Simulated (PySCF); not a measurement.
Species: CH6FNSi.
Cartesian coordinates in Å at the GFN2-xTB level; atoms count from 1:
```
atom  x, y, z in Å
C1    -1.4262   -0.1517   -0.0111
N2    -0.1423    0.3704   -0.3989
Si3    1.3757   -0.0841    0.2269
F4     2.3958    0.8563   -0.5869
H5    -2.0546    0.6223    0.4413
H6    -1.2839   -0.9456    0.7179
H7    -1.9605   -0.5661   -0.8713
H8    -0.2019    1.1118   -1.0784
H9     1.5632    0.2495    1.6350
H10    1.7437   -1.4580   -0.0970
```

Vertical excitations from PySCF (density fitting, frozen core in the response, grid level 2 and gas phase unless stated; continuum runs use non-equilibrium linear response for the excitations) on a GFN2-xTB geometry. Reference run:

```
                              settings    S1, eV (f)    S2, eV (f)    S3, eV (f)    S4, eV (f)    S5, eV (f)    S6, eV (f)  T1, eV (Tamm–Dancoff)  mean α (au)
PBE0/def2-SVPD, full TDDFT, 6 singlets  5.45 (0.001)  6.30 (0.000)  7.12 (0.033)  7.34 (0.008)  7.59 (0.002)  8.19 (0.005)                   5.26         46.4
```

Question: What do these settings give: OLYP/def2-TZVP, full TDDFT, 6 singlets?

Answer: 
```csv
settings,"S1, eV (f)","S2, eV (f)","S3, eV (f)","S4, eV (f)","S5, eV (f)","S6, eV (f)","T1, eV (Tamm–Dancoff)",mean α (au)
"OLYP/def2-TZVP, full TDDFT, 6 singlets",4.80 (0.000),5.77 (0.000),6.50 (0.013),6.64 (0.028),7.46 (0.004),7.53 (0.010),4.67,44.4
```

S1 moves by -0.65 eV; functional and basis change together, so the shift can't be laid on one. States are counted by energy in each run and needn't keep their character from row to row.

Question: Which orbital pairs make up S1 in each run, and how does it sit against the orbital gap?

Answer: 
```json
{"settings": "PBE0/def2-SVPD, full TDDFT, 6 singlets", "S1 configurations (weight)": "H→L 0.99", "S1 (eV)": "5.45", "orbital gap (eV)": "6.92", "S1 − gap (eV)": "-1.47"}
{"settings": "OLYP/def2-TZVP, full TDDFT, 6 singlets", "S1 configurations (weight)": "H→L 1.00", "S1 (eV)": "4.80", "orbital gap (eV)": "4.76", "S1 − gap (eV)": "+0.04"}
```

One conformer stands for the species.

Wall times with 10 atoms in the input: TDDFT PBE0/def2-SVPD, 5.9 s; TDDFT OLYP/def2-TZVP, 12 s. They ran on one thread of Arm Neoverse V2. Each time covers all that its run computed. The hosts were shared with other jobs, which can slow a run.
